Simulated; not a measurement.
**MP2, SCS-MP2 and SOS-MP2 from spin components**

System: CH2Cl, charge +1, singlet, at a GFN2-xTB geometry (a state made from the parent by changing its charge). Level: MP2/6-31G run with an electronic-structure code. Sums are taken with unrounded values, so a last digit can differ.

Here is a job for the program.
Input:
```yaml
crystal:
  periodic: [false, false, false]
  atoms:
    - {symbol: C, position_ang: [-1.02179729, 0.00441857, -0.05802083]}
    - {symbol: Cl, position_ang: [0.54796997, -0.00236959, 0.03111544]}
    - {symbol: H, position_ang: [-1.58802518, 0.94412265, -0.09525762]}
    - {symbol: H, position_ang: [-1.59668052, -0.93035099, -0.08557986]}
basis:
  gaussian:
    orbitals: 6-31G
total_charge: 1
magnetization: {spin_polarized: false}
correlation: {method: mp2}
```

It gave an SCF energy of -498.085881 Eh, a same-spin correlation energy of -0.028293 Eh and an opposite-spin one of -0.100336 Eh.

Work out the MP2, SCS-MP2 (6/5 and 1/3) and SOS-MP2 (1.3 and 0) correlation and total energies.

MP2: -0.100336 + (-0.028293) = -0.128628 Eh, total -498.214509 Eh, as the program printed. SCS-MP2: 1.2 × (-0.100336) + (-0.028293)/3 = -0.129834 Eh, total -498.215714 Eh. SOS-MP2: 1.3 × (-0.100336) = -0.130436 Eh, total -498.216317 Eh. Opposite spins carry 78 % of the MP2 correlation; same-spin pairs are already kept apart by exchange.
